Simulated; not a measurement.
Consider the cleavage of the Ge–Si bond: `C[SiH]([GaH2])[GeH2][GeH3]` + H–F → `[F][GeH2][GeH3]` + `C[SiH2][GaH2]`.

Computed with an electronic-structure code on PBE0-D4/def2-TZVP structures; ΔE is electronic, products minus reactants. CCSD(T)/CBS adds triple-zeta CCSD(T) − MP2 to the extrapolated MP2 energy (def2 sets, frozen cores). This one scheme is used for every species. DFT in def2-TZVPP. For Ga, Ge outer-core shells are correlated without core-valence functions, which leaves a few kJ/mol of doubt a bond. Scalar relativity is left out up to krypton. One conformer a species, not always the lowest.

```tsv
level	ΔE (kcal/mol)	difference from CCSD(T)/CBS
PBE0-D4	-1.1	0.6
r2SCAN0-D4	-3.3	-1.6
ωB97M-V	-5.7	-4.0
r2SCAN0	-4.3	-2.6
BHLYP	-10.0	-8.3
RPA@PBE/def2-TZVPP	-4.4	-2.7
SCS-MP2/def2-TZVPP	-5.3	-3.6
HF/def2-QZVPP	-14.9	-13.2
SCS-MP2/def2-QZVPP	-5.1	-3.4
CCSD/CBS(def2)	-3.1	-1.4
CCSD(T)/CBS	-1.7	0
```

Largest T1 diagnostic among the species: 0.012.

At CCSD(T), def2-SVP lies −4.9 kcal/mol from the extrapolated value and def2-TZVPP −1.2 kcal/mol. Leaving LDA and LC-ωPBE aside and taking each functional with its dispersion term where it has one, the values, not all of them listed here, spread over 6.6 kcal/mol, from B97M-V to HSE06-D4. LDA lies +3.1 kcal/mol from PBE without D4. In def2-TZVPP, CCSD(T) changes the Hartree–Fock value by +11.0 kcal/mol (the triples alone add +1.4 kcal/mol) and MP2 changes it by +12.4 kcal/mol.

CCSD(T)/CBS has its own doubt, a few kJ/mol and more with outer-core shells, so smaller differences from it don't rank the levels.

Wall-clock times of runs on species here (2 to 16 atoms): CCSD(T)/def2-QZVPP single point, 0.75 s on 2 threads; PBE0-D4/def2-TZVP vibrational analysis (4 runs), 1.2 s to 3 min each on 2 to 4 threads, plus one NVIDIA H100 GPU for one of the runs. They ran on various AMD EPYC and Arm Neoverse processors (where recorded). Some hosts and some GPUs were shared, and the program was a development build.
